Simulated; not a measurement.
Values are calculated unless marked as measured or tabulated.
Correlation energies from several functionals, in hartree. Species: He [He]; Mn2+ [Ar] 3d5. Level of theory: non-relativistic Kohn-Sham, exchange-only PBE, spin-polarised, spherical densities, point nucleus (a radial shooting solver on a logarithmic mesh with Libxc functionals). Every spin shell is full or empty, so the densities are truly spherical. Functionals are evaluated on that one density, not self-consistently.

\begin{tabular}{lrr}
functional & He & Mn2+ \\ \hline
PW92 & -0.11146 & -1.9745 \\
PZ & -0.11128 & -1.9632 \\
Wigner & -0.095423 & -1.1251 \\
Chachiyo & -0.10843 & -1.9363 \\
LYP & -0.043645 & -1.0325 \\
P86 & -0.042670 & -1.1347 \\
AM05 & -0.096902 & -1.8118 \\
OP (B88) & -0.050885 & -0.99629 \\
revTPSS & -0.045168 & -1.0241 \\
B95 & -0.041450 & -1.1899 \\
\end{tabular}

Run times: of two timed runs behind this, the shorter took 0.08 s of wall time and the longer 0.17 s, on one thread (processor not recorded).
